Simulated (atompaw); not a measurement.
**Building the PAW (atompaw) potential for Zr (LDA (PW92), scalar-relativistic).**

Zr (Z = 40), PAW, made with atompaw 4.2.0.5 (LDA (PW92), scalar-relativistic). Core [Ar] 3d10 4s2, reference 4p6 4d2 5s2 5p0. Waves: 5s (bound): rc 2.95 bohr; 5s channel at 3.25 Ry: rc 2.95 bohr; 4p (bound): rc 2.25 bohr; 5p (bound, empty): rc 2.95 bohr; 4d (bound): rc 2.95 bohr; 4d channel at 1.65 Ry: rc 2.95 bohr. Local part: bessel scheme, radius 1.90 bohr. Core correction: smooth core density matched at 2.15 bohr. Augmentation charge: gaussian compensation charge, radius 2.65 bohr; PAW radius 2.95 bohr; waves and projectors: custom polynom vanderbiltortho.

All-electron outer shells of the reference configuration (LDA (PW92), scalar-relativistic, ld1.x):

```
shell  level (eV)  outermost node (bohr)  outermost maximum (bohr)
   3d     -174.94                      –                      0.35
   4s      -54.52                   0.55                      1.08
   4p      -32.51                   0.56                      1.17
   5s       -4.59                   1.47                      3.11
   4d       -3.73                   0.58                      1.61
   5p       -1.55                   1.70                      4.15
```

Q: Does the generator finish with these settings?

A: Yes, a potential is produced.

Q: Estimate the cutoffs (Ry, on a coarse ladder) from which the occupation-weighted sum of valence levels, in a spherical-Bessel basis at the reference potential, stays within 10 and 1 mRy of its value at 400 Ry.

A: 15 Ry and 30 Ry.

Q: What does a ghost test show?

A: Ghost state, extra bound levels that the all-electron valence spectrum of the same l lacks: s at -259.2 eV. A true bound ghost makes a file unfit for plane-wave use.

Q: Is the overlap operator S = 1 + Σ q|β⟩⟨β| positive definite (Bessel basis up to 400 Ry)?

A: Barely: its lowest eigenvalue is 0.018 (s channel).

Q: Which valence shell sets the plane-wave cutoff?

A: 4p: its level needs 21 Ry to come within 1 mRy, against 10 Ry for 4d.

The atompaw run behind this took 5.5 s of wall time on one thread (processor not recorded).
